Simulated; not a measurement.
CH$_{5}$FN$_{2}$W, SMILES `[CH3][W](=[NH])(=[NH])[F]`. The species carries charge 0 and has multiplicity 1. W: def2 effective core potential.

```xyz
10

C     1.015    0.191    1.087
W    -0.044   -0.220   -0.695
N    -1.221   -1.405   -0.193
N    -0.782    1.312   -1.081
F     1.093   -0.848   -2.053
H     0.361    0.556    1.880
H     1.500   -0.726    1.434
H     1.772    0.955    0.885
H    -2.147   -1.765   -0.025
H    -1.547    1.950   -1.239
```

(1) What are the harmonic wavenumbers in cm⁻¹ at PBE0-D4/def2-TZVP (finite differences of forces, unscaled)? (Best estimate.)

(2) Is this a minimum?

(3) Give the ideal-gas thermochemistry at 298.15 K and 1 bar (rigid rotor, harmonic oscillator; point group Cs, symmetry number 1).

Answers

(1) The program gave: 159, 161, 209, 221, 237, 293, 424, 552, 600, 627, 638, 688, 724, 741, 996, 1045, 1221, 1419, 1432, 3037, 3124, 3149, 3658, 3661.

(2) Yes, all 24 modes are real.

(3) Zero-point energy 173.6 kJ/mol; H(298) − E = 195.5 kJ/mol; entropy 357.1 J/(mol·K), of which translation 177.6, rotation 111.9, vibration 67.5; G(298) − E = 89.1 kJ/mol.

Wall-clock times of runs on this molecule (10 atoms): PBE0-D4/def2-TZVP relaxation, 29 s; PBE0-D4/def2-TZVP vibrational analysis, 2.7 min. They ran on 4 threads of Arm Neoverse V1. The hosts were shared, and the program was a development build.
